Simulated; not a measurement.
Rh III, configuration [Ar] 3d10 4s1 4p6 4d7 5p1 (not the ground configuration). Method: Dirac Kohn-Sham, HCTH/407, spin-unpolarised, spherical densities, point nucleus; open shells are shared between the two j in proportion to 2j + 1; computed with a radial shooting solver on a logarithmic mesh with Libxc functionals.

Radial electron density D(r) = 4 pi r^2 rho(r):

```
   r/bohr * D(r) (the largest magnitude, 71.7, reaches the edge; | marks zero)
 0.002646 |   *
  0.00308 |     *
 0.003557 |      *
 0.004108 |        *
 0.004745 |          *
  0.00548 |             *
 0.006328 |                *
 0.007308 |                   *
  0.00844 |                       *
 0.009748 |                           *
  0.01126 |                               *
    0.013 |                                   *
  0.01501 |                                      *
  0.01748 |                                         *
  0.02019 |                                           *
  0.02331 |                                           *
  0.02692 |                                           *
  0.03109 |                                         *
  0.03591 |                                       *
  0.04147 |                                     *
   0.0479 |                                     *
  0.05531 |                                       *
  0.06388 |                                          *
  0.07378 |                                               *
   0.0852 |                                                    *
   0.0984 |                                                      *
   0.1146 |                                                     *
   0.1323 |                                                *
   0.1528 |                                          *
   0.1764 |                                     *
   0.2038 |                                   *
   0.2353 |                                     *
   0.2718 |                                         *
   0.3139 |                                          *
   0.3625 |                                       *
   0.4186 |                               *
   0.4835 |                      *
   0.5584 |              *
   0.6449 |          *
   0.7507 |          *
    0.867 |           *
    1.001 |          *
    1.156 |         *
    1.335 |       *
    1.542 |    *
    1.781 |  *
    2.057 | *
    2.376 |*
    2.744 |*
    3.169 *
    3.659 *
     4.26 *
     4.92 *
    5.682 *
    6.562 *
    7.578 *
    8.752 *
```

D(r) has 4 maxima, at r = 0.0231, 0.102, 0.306, 0.924 bohr, and minima at 0.0457, 0.201, 0.716 bohr, inside which lie 2.04, 11.20, 29.10 electrons.

The calculation behind this took 0.18 s (wall time) on one thread (processor not recorded).
